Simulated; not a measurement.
Reactions of `NBO[SiH2]Cl`.

Calculated with an electronic-structure code (gas phase, PBE0-D4/def2-TZVP geometries, no zero-point term in ΔE). CCSD(T)/CBS is the MP2 limit (def2-TZVPP, def2-QZVPP) plus CCSD(T) − MP2 in def2-TZVPP, frozen cores. This one scheme is used for every species. Double bonds are as drawn, so ΔE can hold a change between cis and trans. Functionals use def2-TZVPP. def2 core potentials past Kr. For Sb, Se, Sn outer-core shells are correlated without core-valence functions, which leaves a few kJ/mol of doubt a bond. Scalar relativity is left out up to krypton. Each species was taken in one conformer, which may not be the lowest. Close contacts that the SMILES don't draw, and that count in the energies: Cl···B 2.10 Å in `B[SiH2][SiH2][SiH2]Cl`.

```tsv
reaction	ωB97X-V (eV)	CCSD(T)/CBS(def2) (eV)
`NBO[SiH2]Cl` + `F[Si](S)(Cl)Cl` → `F[Si](Cl)(Cl)S[SiH2]Cl` + `NBO`	0.42	0.40
`NBO[SiH2]Cl` + `[CH3][SnH3]` → `N[BH][SnH3]` + `CO[SiH2]Cl`	2.02	2.08
`NBO[SiH2]Cl` + `[SiH3][SeH]` → `NBO[SiH3]` + `Cl[SiH2][SeH]`	0.18	0.18
`NBO[SiH2]Cl` + `N/C=C/[SiH3]` → `N/C=C/[SiH2]Cl` + `NBO[SiH3]`	0.04	0.04
`NBO[SiH2]Cl` + `C[CH2][SbH2]` → `N[BH][SbH2]` + `CCO[SiH2]Cl`	1.62	1.70
`NBO[SiH2]Cl` + `O[SiH2]S[SiH3]` → `O[SiH2]S[SiH2]Cl` + `NBO[SiH3]`	0.09	0.09
`NBO[SiH2]Cl` + `CO[SiH](C)F` → `CBN` + `CO[SiH](F)O[SiH2]Cl`	-0.06	-0.10
`NBO[SiH2]Cl` + `B[SiH2][SiH2][SiH3]` → `B[SiH2][SiH2][SiH2]Cl` + `NBO[SiH3]`	0.04	0.03
`NBO[SiH2]Cl` + `C[SiH2][SiH2][SeH]` → `NB[SiH2][SeH]` + `C[SiH2]O[SiH2]Cl`	0.24	0.21
`NBO[SiH2]Cl` + `C[S][SnH]([F])[F]` → `NBO[SiH2]F` + `C[S][SnH]([F])[Cl]`	-0.78	-0.84
```

Largest T1 diagnostic: 0.014, for `B[SiH2][SiH2][SiH3]`.

Wall-clock times of runs on species here (6 to 13 atoms): PBE0-D4/def2-TZVPP single point (28 runs), 0.95 to 9 s each on 2 to 4 threads, plus one NVIDIA H100 GPU for 2 of the runs; PBE0-D4/def2-TZVP vibrational analysis (19 runs), 30 s to 5.6 min each on 2 to 4 threads, plus one NVIDIA H100 GPU for one of the runs. They ran on various AMD EPYC, Arm Neoverse and Intel Xeon processors (where recorded). Some hosts and some GPUs were shared, so the times are rough. The program was a development build.
